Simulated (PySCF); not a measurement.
Compound: 3-nitrotoluene, C7H7NO2.
SMILES: `c1(C)cc([N+](=O)[O-])ccc1`

Level: CAM-B3LYP/def2-SVPD in PySCF, non-relativistic, on one gas-phase PBE0-D3(BJ)/def2-SVP geometry that isn't relaxed in the solvent. The solvent is an IEF-PCM continuum (van der Waals radii × 1.2), and excitations are vertical TDDFT with non-equilibrium linear response and a frozen core. Only the electrostatic response of the medium enters.

```
run  E − E(gas) (kcal/mol)  HOMO (eV)  HOMO–LUMO gap (eV)  dipole (D)  lowest singlet (eV)  static polarisability (au)
gas                   0.00      -8.99                7.50        5.05                 4.07                        98.2
  P                  -4.56      -8.78                7.21        6.13                 4.16                       125.5
  Q                  -6.24      -8.72                7.11        6.53                 4.20                       138.6
```

**Question.** The runs were made in acetonitrile and chloroform. Which run belongs to which solvent?

**Answer.** P = chloroform, Q = acetonitrile. The dielectric constants are 4.711 (chloroform), 35.69 (acetonitrile), and the energy falls further as ε rises. The optical constants n² used for the excitations are 2.09, 1.81 in the same order. In this model the ground state sees the solvent through ε alone.

**Question.** How constant is the ratio of the lowering to (ε − 1)/(2ε + 1)?

**Answer.** 
```tsv
solvent	(ε − 1)/(2ε + 1)	E − E(gas) (kcal/mol)	ratio (kcal/mol)	polarisation term (kcal/mol)
chloroform	0.356	-4.56	-12.8	-5.16
acetonitrile	0.479	-6.24	-13.0	-7.39
```

The ratio changes by +1.8 % in size from chloroform to acetonitrile. The polarisation term is half the interaction of the solute with the induced surface charges.

Time: 60 s; peak memory 1.4 GiB. Hardware: an Intel Xeon Platinum 8488C with one thread, no GPU, shared host. This is the whole response run at CAM-B3LYP/def2-SVPD in acetonitrile, SCF included.

The values belong to the conformer `[CH3:1][c:2]1[cH:3][cH:4][cH:5][c:6]([N+:7](=[O:8])[O-:9])[cH:10]1`: C5–C6–N7–O8 -176°.
